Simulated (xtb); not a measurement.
xtb input (GFN1-xTB):

```bash
xtb mol.xyz --gfn 1 --opt tight --chrg 0 --uhf 1
```
mol.xyz:
```
5

Sc     0.27481377    -0.10347922     0.27052579
O      0.94161406     0.30633831    -1.41932257
H      0.99024011     0.56062880    -2.33921172
O     -1.48255231    -0.10265176     0.88682468
H     -2.43382323    -0.01705759     0.91815310
```

From its output:

```
[ERROR] Program stopped due to fatal error
-5- Geometry optimization failed
-4- xtb_geoopt: Trying to recover from failed geometry optimization
-3- xtb_geoopt: Geometry optimization did not converge
-2- optimizer_ancopt: Could not relax/optimize structure
-1- optimizer_relax: |grad| > 500, something is totally wrong!
########################################################################
```

Convergence was not reached.
